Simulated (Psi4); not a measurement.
MP2, SCS-MP2 and SOS-MP2 from spin components

System: H3AlOS2 (SMILES [OH][Al]([SH])[SH]), singlet, at a GFN2-xTB geometry (such geometries of metal compounds can be far from the true shape). Level: Psi4 with MP2/def2-SVP. Sums are taken with unrounded values, so a last digit can differ.

Here is a job for Psi4.
```
memory 2 GB

molecule {
0 1
Al    0.35537872   -0.15679662    0.02921968
O     1.79928144   -0.86397662    0.33858318
H     2.66436275   -1.24244340    0.40096787
S    -1.14658004   -0.13190398    1.63986005
H    -0.31321079   -0.77093085    2.44614012
S    -0.10577813    0.74774576   -1.91491233
H    -1.32759622    1.11007478   -1.53479282
}

set {
  basis def2-svp
  freeze_core true
}

energy('mp2')
print_variables()
```

It gave an SCF energy of -1113.356689 Eh, a same-spin correlation energy of -0.126998 Eh and an opposite-spin one of -0.376473 Eh.

Work out the MP2, SCS-MP2 (6/5 and 1/3) and SOS-MP2 (1.3 and 0) correlation and total energies.

MP2: -0.376473 + (-0.126998) = -0.503471 Eh, total -1113.860160 Eh, as the program printed. SCS-MP2: 1.2 × (-0.376473) + (-0.126998)/3 = -0.494100 Eh, total -1113.850790 Eh. SOS-MP2: 1.3 × (-0.376473) = -0.489415 Eh, total -1113.846104 Eh. Opposite spins carry 75 % of the MP2 correlation; same-spin pairs are already kept apart by exchange.
